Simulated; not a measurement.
The californium ion Cf2+, configuration [Rn] 5f10. Calculated with a radial shooting solver on a logarithmic mesh with Libxc functionals: scalar-relativistic Kohn-Sham, LDA (Slater exchange, Perdew-Wang correlation), spin-polarised, spherical densities, finite nucleus; open shells are filled with parallel spins first (spin-orbit coupling, left out, can overturn this in heavy ions); Fermi nuclear charge, rms radius 5.84 fm (estimated from 0.836 A^(1/3) + 0.57 fm).

Unscreened Slater integrals over Kohn-Sham orbitals (cm^-1). They are taken over the spin-up orbitals.

F0(5f,5f): 171740
F2(5f,5f): 84071
F4(5f,5f): 54529
F6(5f,5f): 39911
F0(5f,6p): 136210
F2(5f,6p): 59682
G2(5f,6p): 39673
G4(5f,6p): 29049
F0(5f,6s): 158870
G3(5f,6s): 49732
F0(6p,6p): 120690
F2(6p,6p): 65804
F0(6p,6s): 132960
G1(6p,6s): 81015
F0(6s,6s): 151890

Derived for the open shells (J is the average intra-shell exchange parameter used in DFT+U). 5f: F4/F2 = 0.649, F6/F2 = 0.475, J = (286 F2 + 195 F4 + 250 F6)/6435 = 6939 cm^-1.

The run behind this needed 0.45 s of wall time on one thread (processor not recorded).
